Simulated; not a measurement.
Redistribution: C2H8OSi + C2H6F2Si2 → C2H10OSi2 + C2H4F2Si

Species: C2H8OSi `CC[SiH2]O`, singlet; C2H6F2Si2 `C=C[Si](F)(F)[SiH3]`, singlet; C2H10OSi2 `CC[SiH](O)[SiH3]`, singlet; C2H4F2Si `C=C[SiH](F)F`, singlet. The partners trade H for SiH3; both sit on Si, so the bond types are kept.

Shapes, held fixed at every level: PBE0-D4/def2-TZVP. Flexible molecules stand in one conformer, not always the lowest. Programs: an electronic-structure code. Electronic energies: no zero-point or thermal term.

Estimate ΔE of this reaction.

The highest level, CCSD(T)/CBS estimate, gives ΔE = -5.6 kJ/mol; the levels span -6.5 to -3.0. The column of differences is taken from that level and isn't an error. No measured value is set beside it here. The CBS estimate extrapolates MP2 from def2-TZVPP and def2-QZVPP and adds CCSD(T) − MP2 in the triple-zeta set, cores frozen.

```tsv
level	kind	ΔE (kJ/mol)	less CCSD(T)/CBS estimate
HF/def2-TZVPP	Hartree–Fock	-4.8	+0.8
B3LYP-D4/def2-TZVPP	global hybrid	-3.0	+2.6
wB97M-V/def2-TZVPP	range-separated hybrid	-4.0	+1.6
wB97X-V/def2-TZVPP	range-separated hybrid	-3.6	+2.0
MP2/def2-TZVPP	perturbation theory	-6.5	-0.9
CCSD/def2-TZVPP	coupled cluster or CI	-6.1	-0.5
CCSD(T)/CBS estimate	coupled cluster or CI	-5.6	0.0
```

Cost: 18 of the runs behind this (inputs of 9 to 15 atoms) needed 2.1 s to 3.7 min of wall time each (median 8 s), on 2 to 4 threads of AMD EPYC 7R13 or Intel Xeon Platinum 8581C (where recorded), plus one NVIDIA H100 GPU for 8 of the runs. Some hosts and some GPUs were shared, so the times are rough. The program was a development build.
